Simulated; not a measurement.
Consider the hydrogenolysis of a C–C bond: `CC[CH2][AlH][CH3]` + H₂ → `C[CH2][AlH][CH3]` + CH₄.

Gas-phase electronic energies from the program, PBE0-D4/def2-TZVP geometries. CCSD(T)/CBS adds triple-zeta CCSD(T) − MP2 to the extrapolated MP2 energy (def2 sets, frozen cores). This one scheme is used for every species. DFT in def2-TZVPP. Each species was taken in one conformer, which may not be the lowest.

CCSD(T)/CBS gives -64.3 kJ/mol.

**Question.** Another level gave -70.3 kJ/mol. Which?
A. HF/def2-TZVPP
B. PBE-D4/def2-TZVPP
C. CAM-B3LYP-D4/def2-TZVPP
D. revPBE/def2-TZVPP

**Answer.** C. CAM-B3LYP-D4 -70.3, PBE-D4 -64.2, HF/def2-TZVPP -87.1, revPBE -76.6 kJ/mol.

**Question.** What do rigid-rotor, harmonic-oscillator terms from PBE0-D4/def2-TZVP frequencies (298.15 K, 1 bar) make of the CCSD(T)/CBS value? (Estimate.)

**Answer.** The calculation gave: ΔZPE = +15.5 kJ/mol, ΔH = -50.2 kJ/mol, ΔS = 34 J/(mol·K), ΔG = -60.4 kJ/mol. Modes under 50 cm⁻¹ make the entropy rough.

Largest T1 diagnostic among the species: 0.009.

In def2-TZVPP, CCSD(T) changes the Hartree–Fock value by +21.7 kJ/mol (the triples alone add +4.1 kJ/mol) and MP2 changes it by +25.1 kJ/mol. Leaving LDA and LC-ωPBE aside and taking each functional with its dispersion term where it has one, the values, not all of them listed here, spread over 15.0 kJ/mol, from B2PLYP to revPBE-D4. LDA lies +12.1 kJ/mol from PBE without D4. The D4 term adds +10.8 kJ/mol with B3LYP and +6.1 kJ/mol with PBE0; it sums over pairs of atoms, weighted by their polarisabilities, and B3LYP, whose exchange is more repulsive, gets the larger term.

CCSD(T)/CBS has its own doubt, a few kJ/mol and more with outer-core shells, so smaller differences from it don't rank the levels.

B3LYP here is the variant with VWN-RPA as its local correlation; programs differ in this.

Wall-clock times of runs on species here (2 to 16 atoms): revPBE-D4/def2-TZVPP single point (4 runs), 0.1 to 1.6 s each on 2 to 4 threads; CAM-B3LYP-D4/def2-TZVPP single point (4 runs), 0.1 to 2.4 s each on 2 to 4 threads; LC-wPBE/def2-TZVPP single point, 1.8 s on 4 threads; PBE0-D4/def2-TZVP vibrational analysis (4 runs), 0.15 s to 2.2 min each on 2 to 4 threads. They ran on AMD EPYC 9R45 or Intel Xeon at 2.8 GHz (where recorded). Some hosts were shared with other jobs. The program was a development build.
